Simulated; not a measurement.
Values are calculated unless marked as measured or tabulated.
Sg II, configuration [Hg] 5f14 6p5.75 6d3 7s2 7d0.25 (fractional occupations, a model configuration).

Level of theory: Dirac Kohn-Sham, BLYP, spin-unpolarised, spherical densities, finite nucleus; open shells are shared between the two j in proportion to 2j + 1; Fermi nuclear charge, rms radius 5.97 fm (estimated from 0.836 A^(1/3) + 0.57 fm) (a radial shooting solver on a logarithmic mesh with Libxc functionals).

Energy parts (hartree):
total: -40746.4393
kinetic: 54960.9994
electron-nucleus: -109840.6373
Hartree: 14763.2371
exchange-correlation: -630.0384

Orbitals (lengths in bohr, moments of r in powers of bohr; r(max) is where P^2 peaks):
\begin{tabular}{lrrrrrr}
orbital & occ. & eigenvalue (hartree) & <r^4> & <r> & r(max) & <1/r> \\ \hline
1s1/2 & 2 & -6068.767 & 8.827e-08 & 0.01088 & 0.006081 & 162.6 \\
2s1/2 & 2 & -1201.175 & 0.00001101 & 0.04470 & 0.03845 & 42.72 \\
2p1/2 & 2 & -1167.017 & 5.921e-06 & 0.03522 & 0.02596 & 42.99 \\
2p3/2 & 4 & -874.0356 & 0.00001509 & 0.04757 & 0.03692 & 26.92 \\
3s1/2 & 2 & -316.7809 & 0.0003930 & 0.1176 & 0.1098 & 15.19 \\
3p1/2 & 2 & -300.4261 & 0.0003217 & 0.1092 & 0.1004 & 15.16 \\
3p3/2 & 4 & -230.4912 & 0.0006320 & 0.1313 & 0.1218 & 10.88 \\
3d3/2 & 4 & -204.8316 & 0.0003852 & 0.1122 & 0.09253 & 10.79 \\
3d5/2 & 6 & -192.0819 & 0.0004605 & 0.1184 & 0.09792 & 10.07 \\
4s1/2 & 2 & -87.63895 & 0.007494 & 0.2528 & 0.2431 & 6.496 \\
4p1/2 & 2 & -79.81178 & 0.007322 & 0.2488 & 0.2377 & 6.404 \\
4p3/2 & 4 & -60.33968 & 0.01318 & 0.2898 & 0.2774 & 4.943 \\
4d3/2 & 4 & -48.07734 & 0.01279 & 0.2820 & 0.2636 & 4.774 \\
4d5/2 & 6 & -44.75853 & 0.01483 & 0.2934 & 0.2741 & 4.521 \\
4f5/2 & 6 & -28.61246 & 0.01285 & 0.2738 & 0.2262 & 4.298 \\
4f7/2 & 8 & -27.66014 & 0.01377 & 0.2791 & 0.2307 & 4.203 \\
5s1/2 & 2 & -21.54293 & 0.1149 & 0.5066 & 0.4889 & 2.980 \\
5p1/2 & 2 & -18.16995 & 0.1287 & 0.5179 & 0.4957 & 2.872 \\
5p3/2 & 4 & -12.85657 & 0.2343 & 0.6018 & 0.5726 & 2.305 \\
5d3/2 & 4 & -7.93320 & 0.3348 & 0.6469 & 0.5984 & 2.092 \\
5d5/2 & 6 & -7.16129 & 0.3953 & 0.6740 & 0.6214 & 1.987 \\
6s1/2 & 2 & -3.71269 & 2.433 & 1.082 & 1.001 & 1.269 \\
6p1/2 & 1.91667 & -2.61663 & 3.564 & 1.179 & 1.066 & 1.150 \\
6p3/2 & 3.83333 & -1.68456 & 7.938 & 1.433 & 1.274 & 0.9066 \\
5f5/2 & 6 & -1.56141 & 1.357 & 0.8510 & 0.6976 & 1.543 \\
5f7/2 & 8 & -1.42499 & 1.539 & 0.8747 & 0.7122 & 1.500 \\
7s1/2 & 2 & -0.56044 & 108.0 & 2.756 & 2.422 & 0.4610 \\
6d3/2 & 1.2 & -0.52504 & 40.10 & 2.035 & 1.634 & 0.6307 \\
6d5/2 & 1.8 & -0.46336 & 53.33 & 2.178 & 1.737 & 0.5866 \\
7d3/2 & 0.1 & -0.10701 & 5517 & 7.255 & 6.229 & 0.1718 \\
7d5/2 & 0.15 & -0.10274 & 6477 & 7.578 & 6.582 & 0.1649 \\
\end{tabular}

The highest occupied level is 7d5/2 at -2.796 eV. The electron density at the nucleus is 2.053e+07 e/bohr^3. The density falls to 0.001 e/bohr^3 at r = 4.46 bohr.

Cost: the calculation behind this needed 0.3 s of wall time on one thread (processor not recorded).
